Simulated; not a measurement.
Two isomers of C7H14O: A = `CCCC(=O)CCC`, B = `CCCCCCC=O`.

Computed with an electronic-structure code on PBE0-D4/def2-TZVP structures; ΔE is electronic, products minus reactants. CCSD(T)/CBS adds triple-zeta CCSD(T) − MP2 to the extrapolated MP2 energy (def2 sets, frozen cores). Functionals use def2-TZVPP. B3LYP here is the variant with VWN-RPA as its local correlation; programs differ in this. One conformer a species, not always the lowest.

Problem. Which is lower in electronic energy at CCSD(T)/CBS, and by how much? (Estimate.)

Solution. The calculation gave: A, by 7.4 kcal/mol.

Problem. Give E(B) − E(A) in kcal/mol with CCSD(T)/def2-TZVPP, HF/def2-TZVPP, CCSD/def2-TZVPP, MP2/def2-TZVPP, r2SCAN-D4, CCSD(T)/def2-SVP, B3LYP-D4. (Estimate.)

Solution. The program gave: CCSD(T)/def2-TZVPP 7.2, HF/def2-TZVPP 7.5, CCSD/def2-TZVPP 7.1, MP2/def2-TZVPP 7.3, r2SCAN-D4 8.7, CCSD(T)/def2-SVP 7.3, B3LYP-D4 8.0. None reverses the order clearly.

Largest T1 diagnostic: 0.012.

Leaving LDA and LC-ωPBE aside and taking each functional with its dispersion term where it has one, the values, not all of them listed here, spread over 1.0 kcal/mol, from B2PLYP to r2SCAN-D4. LDA lies +0.8 kcal/mol from PBE without D4.

Wall times of runs on species here (22 atoms): CCSD(T)/def2-SVP single point (2 runs), 2.6 to 3.3 s each; PBE0-D4/def2-TZVP relaxation (2 runs), 34 to 36 s each. They ran on one NVIDIA H100 GPU, with 2 threads of AMD EPYC 7R13. The hosts and some GPUs were shared, so the times are rough. The program was a development build.
